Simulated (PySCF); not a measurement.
Geometries of 4 isomers of C3H9As, from PBE0-D3(BJ)/def2-SVP geometry optimisation, gas phase in PySCF. One conformer each, no zero-point energy, no frequencies.

**Question.** Which is lowest in electronic energy at this level?
A.
```xyz
13
angstrom
C     -0.578   -0.943   -0.704
C      0.200    0.307   -0.324
C     -0.644    1.288    0.479
As     1.888   -0.061    0.668
H      0.027   -1.639   -1.303
H     -1.475   -0.683   -1.292
H     -0.918   -1.484    0.195
H      0.545    0.811   -1.244
H     -1.548    1.577   -0.084
H     -0.092    2.209    0.722
H     -0.981    0.840    1.429
H      2.341   -1.212   -0.227
H      1.243   -1.022    1.668
```
B.
```xyz
13
angstrom
C     -1.315   -0.041   -1.076
C     -0.633   -0.473    0.213
C      0.860   -0.747    0.074
As     1.906    0.866   -0.432
H     -0.892    0.897   -1.469
H     -2.393    0.119   -0.925
H     -1.198   -0.805   -1.862
H     -0.794    0.293    0.993
H     -1.121   -1.388    0.594
H      1.039   -1.491   -0.721
H      1.269   -1.164    1.006
H      3.253    0.301    0.005
H      1.707    1.575    0.907
```
C.
```xyz
13
angstrom
C     -2.087   -0.154   -0.123
C     -0.669    0.392   -0.085
As     0.532   -0.517   -1.370
C      2.232    0.201   -0.685
H     -2.524   -0.076   -1.131
H     -2.119   -1.216    0.169
H     -2.746    0.396    0.567
H     -0.238    0.315    0.926
H     -0.655    1.459   -0.360
H      0.598   -1.828   -0.583
H      2.325    1.249   -1.006
H      2.291    0.155    0.412
H      3.070   -0.364   -1.118
```
D.
```xyz
13
angstrom
C     -0.406    1.628    0.368
As    -0.173   -0.187    1.086
C      1.601   -0.528    0.309
C     -1.221   -1.125   -0.288
H     -0.163    1.673   -0.705
H      0.245    2.326    0.915
H     -1.448    1.947    0.514
H      1.621   -0.303   -0.768
H      1.872   -1.583    0.462
H      2.350    0.095    0.821
H     -0.942   -0.801   -1.302
H     -1.054   -2.209   -0.198
H     -2.292   -0.930   -0.129
```

**Answer.** D. That is trimethyl arsine (`C[As](C)C`), 4.3 kcal/mol below the next.

| SMILES | atoms numbered as above | E (Eh) | relative (kcal/mol) | relative (kJ/mol) | dipole (D) |
| --- | --- | --- | --- | --- | --- |
| C[As](C)C | [CH3:1][As:2]([CH3:3])[CH3:4] | -2354.83735 | 0.0 | 0.0 | 1.03 |
| CC[AsH]C | [CH3:1][CH2:2][AsH:3][CH3:4] | -2354.83055 | 4.3 | 17.9 | 1.12 |
| CC(C)[AsH2] | [CH3:1][CH:2]([CH3:3])[AsH2:4] | -2354.82880 | 5.4 | 22.4 | 1.12 |
| CCC[AsH2] | [CH3:1][CH2:2][CH2:3][AsH2:4] | -2354.82751 | 6.2 | 25.8 | 1.12 |

Time and hardware: 4 timed runs behind this (PBE0-D3(BJ)/def2-SVP geometry optimisation; inputs of 13 atoms) took 20 to 75 s of wall time each, on one thread of various Arm Neoverse processors (where recorded). Some hosts were shared with other jobs, which can slow a run.
